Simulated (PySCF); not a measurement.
Compound: C₆H₁₄O₂.
SMILES with atom numbers: `[CH3:1][CH2:2][CH2:3][CH:4]([O:5][CH3:6])[O:7][CH3:8]` (hydrogens: H9, H10, H11 on C1; H12, H13 on C2; H14, H15 on C3; H16 on C4; H17, H18, H19 on C6; H20, H21, H22 on C8)

The same species was optimised twice, with GFN2-xTB and with PBE0-D3(BJ)/def2-SVP (PySCF), and the same property calculations (PySCF, gas phase) were run on both structures.

```
     coordinate  GFN2-xTB  PBE0-D3(BJ)/def2-SVP  change
      C3–C4 (Å)     1.534                 1.519  -0.015
      O5–C6 (Å)     1.412                 1.400  -0.012
      O7–C8 (Å)     1.402                 1.393  -0.009
      C4–O5 (Å)     1.389                 1.379  -0.010
      C4–O7 (Å)     1.414                 1.406  -0.008
      C2–C3 (Å)     1.526                 1.521  -0.005
      C1–C2 (Å)     1.523                 1.519  -0.004
   C2–C3–C4 (°)     111.6                 113.3    +1.7
   C1–C2–C3 (°)     111.7                 113.0    +1.3
   C3–C4–O7 (°)     113.3                 112.4    -0.9
   C3–C4–O5 (°)     107.7                 108.3    +0.6
   O5–C4–O7 (°)     108.7                 108.5    -0.2
   C4–O7–C8 (°)     115.0                 115.2    +0.2
   C4–O5–C6 (°)     114.5                 114.6    +0.1
C1–C2–C3–C4 (°)       180                   179      -1
C2–C3–C4–O5 (°)        65                    61      -4
C3–C4–O5–C6 (°)       175                   176      +1
C3–C4–O7–C8 (°)       -75                   -82      -7
```

Rotational constants: A = 2600, B = 1312, C = 975.1 MHz (GFN2-xTB) against A = 2645, B = 1295, C = 970.3 MHz (PBE0-D3(BJ)/def2-SVP). Point groups within 0.08 Å: C1 and C1.

On the GFN2-xTB structure: HOMO (eV) -7.39 [PBE0/pcSseg-1]; LUMO (eV) 1.40 [PBE0/pcSseg-1]; dipole (D) 1.81 [PBE0/pcSseg-1]; GIAO shielding of C1 (ppm) 170.5 [PBE0/pcSseg-1]; GIAO shielding of C2 (ppm) 169.7 [PBE0/pcSseg-1]; GIAO shielding of C3 (ppm) 148.7 [PBE0/pcSseg-1]; GIAO shielding of C4 (ppm) 76.5 [PBE0/pcSseg-1]; GIAO shielding of O5/O7 (mean) (ppm) 275.7 [PBE0/pcSseg-1]; GIAO shielding of C6/C8 (mean) (ppm) 130.3 [PBE0/pcSseg-1].

Problem. What do these properties become on the PBE0-D3(BJ)/def2-SVP structure?

Solution. 
```json
{"property": "HOMO (eV)", "level": "PBE0/pcSseg-1", "on GFN2-xTB": "-7.39", "on PBE0-D3(BJ)/def2-SVP": "-7.44", "change": "-0.05"}
{"property": "LUMO (eV)", "level": "PBE0/pcSseg-1", "on GFN2-xTB": "1.40", "on PBE0-D3(BJ)/def2-SVP": "1.38", "change": "-0.02"}
{"property": "dipole (D)", "level": "PBE0/pcSseg-1", "on GFN2-xTB": "1.81", "on PBE0-D3(BJ)/def2-SVP": "1.83", "change": "+0.02"}
{"property": "energy, GFN2-xTB geometry as zero (kcal/mol)", "level": "PBE0/pcSseg-1", "on GFN2-xTB": "0.0", "on PBE0-D3(BJ)/def2-SVP": "-0.5", "change": "-0.5"}
{"property": "GIAO shielding of C1 (ppm)", "level": "PBE0/pcSseg-1", "on GFN2-xTB": "170.5", "on PBE0-D3(BJ)/def2-SVP": "168.4", "change": "-2.1"}
{"property": "GIAO shielding of C2 (ppm)", "level": "PBE0/pcSseg-1", "on GFN2-xTB": "169.7", "on PBE0-D3(BJ)/def2-SVP": "168.9", "change": "-0.8"}
{"property": "GIAO shielding of C3 (ppm)", "level": "PBE0/pcSseg-1", "on GFN2-xTB": "148.7", "on PBE0-D3(BJ)/def2-SVP": "149.2", "change": "+0.5"}
{"property": "GIAO shielding of C4 (ppm)", "level": "PBE0/pcSseg-1", "on GFN2-xTB": "76.5", "on PBE0-D3(BJ)/def2-SVP": "77.8", "change": "+1.3"}
{"property": "GIAO shielding of O5/O7 (mean) (ppm)", "level": "PBE0/pcSseg-1", "on GFN2-xTB": "275.7", "on PBE0-D3(BJ)/def2-SVP": "278.3", "change": "+2.6"}
{"property": "GIAO shielding of C6/C8 (mean) (ppm)", "level": "PBE0/pcSseg-1", "on GFN2-xTB": "130.3", "on PBE0-D3(BJ)/def2-SVP": "129.7", "change": "-0.6"}
```

The heavy atoms differ by 0.049 Å rms after alignment. Among bonds between heavy atoms C3–C4 changes most (-0.015 Å). Changes are differences of the printed values. Neither structure is proved a minimum here.

Shape of the structure used: `[CH3:1][CH2:2][CH2:3][CH:4]([O:5][CH3:6])[O:7][CH3:8]`: C1–C2–C3–C4 179°, C2–C3–C4–O5 61°, C3–C4–O5–C6 176°, C3–C4–O7–C8 -82°.

Wall time of the runs with 22 atoms in the input: PBE0/pcSseg-1 NMR shielding (2 runs), 37 to 60 s each; PBE0-D3(BJ)/def2-SVP geometry optimisation, 4.7 min. They ran on one thread (processor not recorded). This isn't a like-for-like benchmark.
